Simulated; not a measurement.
The numbers below are computed, except where a source is named.
Numerical settings for the americium ion Am12+, [Hg] 5f1 6p2. Code: a radial shooting solver on a logarithmic mesh with Libxc functionals. Model: scalar-relativistic Kohn-Sham, BLYP, spin-unpolarised, spherical densities, point nucleus. The defaults (mesh step 0.008 in ln r, mesh end at 40 bohr or more with all orbitals vanishing there, Anderson mixing 0.5 over 9 steps, a residual threshold with the energy settled to 1e-9 hartree or 1e-11 of itself, here a cap of 87 iterations) give E = -30354.657 hartree and 6p at -185.61 eV in 15 iterations. Times are rough (one thread of a shared host). Changes against that run (0 stands for a change within the tolerance of the run):

mesh step in ln r 0.12: iterations 4; converged no; E (mhartree) diverged; CPU (s) 0.01
mesh step in ln r 0.012: iterations 15; converged yes; E (mhartree) 0; e(6p) (meV) 0; CPU (s) 0.1
mesh step in ln r 0.02: iterations 15; converged yes; E (mhartree) +0.00227; e(6p) (meV) 0; CPU (s) 0.06
residual threshold 1e-16: iterations 87; converged no; E (mhartree) 0; e(6p) (meV) 0; CPU (s) 0.33
residual threshold 0.1: iterations 11; converged yes; E (mhartree) +0.00218; e(6p) (meV) +0.333; CPU (s) 0.12
mixing 1.5: iterations 15; converged yes; E (mhartree) 0; e(6p) (meV) 0; CPU (s) 0.14
linear mixing, mixing 0.2: iterations 87; converged no; E (mhartree) 0; e(6p) (meV) 0; CPU (s) 0.68
linear mixing, mixing 0.5: iterations 30; converged yes; E (mhartree) 0; e(6p) (meV) 0; CPU (s) 0.25
mixing history 2: iterations 21; converged yes; E (mhartree) 0; e(6p) (meV) 0; CPU (s) 0.18
iteration cap 8: iterations 8; converged no; E (mhartree) +0.0146; e(6p) (meV) +2.08; CPU (s) 0.1

No run marked as converged misses the energy by more than 1 mhartree. A mesh that ends early acts as a hard wall.

Hardware for the timed runs behind this: one thread of Intel Xeon 6975P-C. The machines were shared with other jobs.
